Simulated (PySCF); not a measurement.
**Correlation energy of Pu⁸²⁺ (plutonium, charge +82)**

Starting occupation: [Ne] 3s2. All numbers are calculated (PySCF 2.14, X2C-1e with screened-nucleus spin-orbit coupling, Gaussian nucleus, in an uncontracted even-tempered set (17 s from 12 bohr⁻², ratio 2.6; 14 p from 16 bohr⁻², ratio 2.6; 6 d from 16 bohr⁻², ratio 2.8; 4 f from 220 bohr⁻², ratio 2.8)). Frozen: 1s2; 10 electrons correlated; the 44 highest virtual spinors left out.

MP2 pair energies summed by pair of shells (mhartree):

```csv
pair,energy,share (%)
3s1/2-3s1/2,-119.98,22.2
2p1/2-2p3/2,-111.24,20.6
2p3/2-2p3/2,-103.39,19.1
2p3/2-3s1/2,-55.60,10.3
2p3/2-2s1/2,-47.92,8.9
2p1/2-2s1/2,-28.71,5.3
2p1/2-2p1/2,-27.56,5.1
2p1/2-3s1/2,-21.83,4.0
2s1/2-2s1/2,-13.81,2.6
2s1/2-3s1/2,-11.19,2.1
```

Total MP2 correlation energy: -541.25 mhartree.

The virtual space was cut to 56 spinors, which keep -470.87 of the -541.25 mhartree of MP2 correlation.

```tsv
level	correlation energy (mhartree)
CCSD	-507.50
(T)	-0.52
CCSD(T)	-508.02
```

Diagnostics: T1 = 5.3e-05, largest double amplitude 0.075.

Cost of the coupled-cluster step: about 40 core-seconds, for 10 occupied and 56 virtual spinors.

The coupled-cluster values are those of the cut space; adding the MP2 remainder, -70.38 mhartree, estimates the full space.

At this charge the one-electron X2C treatment keeps the bare 1/r₁₂, with no two-electron picture change or Breit term. The effect here is smaller than on the frozen 1s shell.
